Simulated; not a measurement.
All-electron atom: Rn+ in [Hg] 6p5. Method: non-relativistic Kohn-Sham, exchange-only r2SCAN, spin-polarised, spherical densities, point nucleus; open shells are filled with parallel spins first (spin-orbit coupling, left out, can overturn this in heavy ions); meta-GGA in the generalised Kohn-Sham scheme; relativity is left out, which matters for an element this heavy; computed with a radial shooting solver on a logarithmic mesh with Libxc functionals. Some entries of the table are withheld. Estimate them.

orbital  occ.  eigenvalue (eV)  <1/r> (bohr^-1)
1s up       1        -87364.55            85.44
1s down     1        -87364.51            85.44
2s up       1        -14935.68            20.21
2s down     1        -14935.67            20.21
2p up       3        -14405.18            20.23
2p down     3        -14405.16            20.23
3s up       1        -3661.136            7.911
3s down     1        -3661.129            7.911
3p up       3        -3406.391            7.862
3p down     3        -3406.375            7.862
3d up       5        -2931.459            7.796
3d down     5        -2931.443            7.796
4s up       1        -872.6401            3.529
4s down     1        -872.6123            3.529
4p up       3        -757.4200            3.442
4p down     3        -757.3878            3.442
4d up       5        -544.2707            3.273
4d down     5        -544.2352            3.273
4f up       7        -253.6687            2.994
4f down     7        -253.6301            2.994
5s up       1        -172.8877            1.554
5s down     1        -172.8041            1.553
5p up       3              (1)            1.458
5p down     3              (2)            1.458
5d up       5         -61.3246            1.233
5d down     5         -61.1896            1.235
6s up       1         -25.5217           0.6053
6s down     1         -24.4809           0.6062
6p up       3         -15.7846           0.5221
6p down     2         -14.7657           0.5195

Answer. 
(1) 5p up eigenvalue (eV): -131.4057
(2) 5p down eigenvalue (eV): -131.3274

Time and hardware: the run behind this needed 0.14 s on one thread (processor not recorded).
